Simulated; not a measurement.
Reactions of C2HClFGa, SMILES `C#[C][Ga]([F])[Cl]`.

Gas-phase electronic energies from the program, PBE0-D4/def2-TZVP geometries. CCSD(T)/CBS is the MP2 limit (def2-TZVPP, def2-QZVPP) plus CCSD(T) − MP2 in def2-TZVPP, frozen cores. This one scheme is used for every species, atoms too. Functionals use def2-TZVPP. Open shells (•) are unrestricted, without spin–orbit coupling. Spin–orbit coupling would lower the free atoms: a little for C, Cl, F; clearly for Ga. Bonds to Ga are less sure, by a few kJ/mol each and by 10 to 20 or more in all where they break to atoms, as the def2 sets lack core-valence functions. Scalar relativity is left out up to krypton. One conformer a species, not always the lowest.

```json
{"reaction": "`C#[C][Ga]([F])[Cl]` → 2 C• + Cl• + F• + Ga• + H•", "B2PLYP (kcal/mol)": "562.7"}
{"reaction": "`C#[C][Ga]([F])[Cl]` + `CCO` → `C#COCC` + `[F][GaH][Cl]`", "B2PLYP (kcal/mol)": "24.7"}
{"reaction": "`C#[C][Ga]([F])[Cl]` + H–F → `[F][Ga]([F])[Cl]` + `C#C`", "B2PLYP (kcal/mol)": "-9.4"}
{"reaction": "`C#[C][Ga]([F])[Cl]` + `CC(O)F` → `C#COC(C)F` + `[F][GaH][Cl]`", "B2PLYP (kcal/mol)": "31.2"}
{"reaction": "`C#[C][Ga]([F])[Cl]` + NH₃ → `[NH2][Ga]([F])[Cl]` + `C#C`", "B2PLYP (kcal/mol)": "-1.5"}
```

Task: Give the CCSD(T)/CBS values in the same order. (Best estimate.)

Result: Computed: 569.7, 27.3, -6.4, 33.5, -1.8 kcal/mol.

Largest T1 diagnostic: 0.014, for `C#[C][Ga]([F])[Cl]`.

Wall-clock times of runs on species here (2 to 11 atoms): PBE0-D4/def2-TZVPP single point (11 runs), 0.15 to 10 s each; PBE0-D4/def2-TZVP vibrational analysis (9 runs), 1.2 s to 3.9 min each. They ran on 2 to 4 threads of various AMD EPYC, Arm Neoverse and Intel Xeon processors (where recorded). Some hosts were shared with other jobs. The program was a development build.
